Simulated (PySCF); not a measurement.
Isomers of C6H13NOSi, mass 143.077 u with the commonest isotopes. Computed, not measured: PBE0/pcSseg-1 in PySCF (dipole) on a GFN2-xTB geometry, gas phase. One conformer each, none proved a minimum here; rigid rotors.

Task: Order these by out-of-plane moment Σ m c² = (Ia + Ib − Ic)/2, smallest first.
A. `[CH3:1][CH2:2][CH2:3][NH:4][Si@@H:5]1[CH:6]=[CH:7][CH2:8][O:9]1` with C1–C2–C3–N4 62°, C2–C3–N4–Si5 72°, C3–N4–Si5–C6 -87°
B. `[CH2:1]=[CH:2][CH2:3][SiH2:4][N:5]([CH3:6])[C:7]([CH3:8])=[O:9]` with C1–C2–C3–Si4 102°, C2–C3–Si4–N5 47°, C3–Si4–N5–C6 -109°, Si4–N5–C7–C8 179°
C. `[H]/[N:4]=[CH:3]/[C@:2]([CH3:1])([CH:5]=[O:6])[CH2:7][CH2:8][SiH3:9]` with C1–C2–C3–N4 -92°, C1–C2–C5–O6 -105°, C1–C2–C7–C8 -174°, C2–C7–C8–Si9 180°

Result: A (48.37 u·Å²), C (96.61 u·Å²), B (103.81 u·Å²).

Task: Order these by rotational constant B, smallest first.
A. `[CH2:1]=[CH:2][CH2:3][SiH2:4][N:5]([CH3:6])[C:7]([CH3:8])=[O:9]` with C1–C2–C3–Si4 102°, C2–C3–Si4–N5 47°, C3–Si4–N5–C6 -109°, Si4–N5–C7–C8 179°
B. `[CH3:1][CH2:2][CH2:3][NH:4][Si@@H:5]1[CH:6]=[CH:7][CH2:8][O:9]1` with C1–C2–C3–N4 62°, C2–C3–N4–Si5 72°, C3–N4–Si5–C6 -87°
C. `[H]/[N:4]=[CH:3]/[C@:2]([CH3:1])([CH:5]=[O:6])[CH2:7][CH2:8][SiH3:9]` with C1–C2–C3–N4 -92°, C1–C2–C5–O6 -105°, C1–C2–C7–C8 -174°, C2–C7–C8–Si9 180°

Result: C (771.6 MHz), B (791.6 MHz), A (874.8 MHz).

Task: Order these by radius of gyration √(Σ m r²/M), smallest first.
A. `[CH3:1][CH2:2][CH2:3][NH:4][Si@@H:5]1[CH:6]=[CH:7][CH2:8][O:9]1` with C1–C2–C3–N4 62°, C2–C3–N4–Si5 72°, C3–N4–Si5–C6 -87°
B. `[CH2:1]=[CH:2][CH2:3][SiH2:4][N:5]([CH3:6])[C:7]([CH3:8])=[O:9]` with C1–C2–C3–Si4 102°, C2–C3–Si4–N5 47°, C3–Si4–N5–C6 -109°, Si4–N5–C7–C8 179°
C. `[H]/[N:4]=[CH:3]/[C@:2]([CH3:1])([CH:5]=[O:6])[CH2:7][CH2:8][SiH3:9]` with C1–C2–C3–N4 -92°, C1–C2–C5–O6 -105°, C1–C2–C7–C8 -174°, C2–C7–C8–Si9 180°

Result: B (2.241 Å), A (2.319 Å), C (2.399 Å).

```json
{"SMILES": "C=CC[SiH2]N(C)C(C)=O", "point group": "C1", "Ia (u·Å²)": "244.43", "Ib (u·Å²)": "577.73", "Ic (u·Å²)": "614.54", "κ": "-0.92", "μa (D)": "1.22", "μb (D)": "3.01", "μc (D)": "0.08"}
{"SMILES": "[H]/N=C/[C@](C)(C=O)CC[SiH3]", "point group": "C1", "Ia (u·Å²)": "265.36", "Ib (u·Å²)": "654.95", "Ic (u·Å²)": "727.10", "κ": "-0.87", "μa (D)": "0.54", "μb (D)": "0.60", "μc (D)": "1.19"}
{"SMILES": "CCCN[Si@@H]1C=CCO1", "point group": "C1", "Ia (u·Å²)": "179.60", "Ib (u·Å²)": "638.41", "Ic (u·Å²)": "721.28", "κ": "-0.91", "μa (D)": "0.59", "μb (D)": "1.76", "μc (D)": "0.29"}
```

Run times: 3 timed runs behind this (PBE0/pcSseg-1 NMR shielding; inputs of 22 atoms) needed 50 to 87 s of wall time each, on one thread of Arm Neoverse N1 or Arm Neoverse V1. The hosts were shared, so the times are rough.
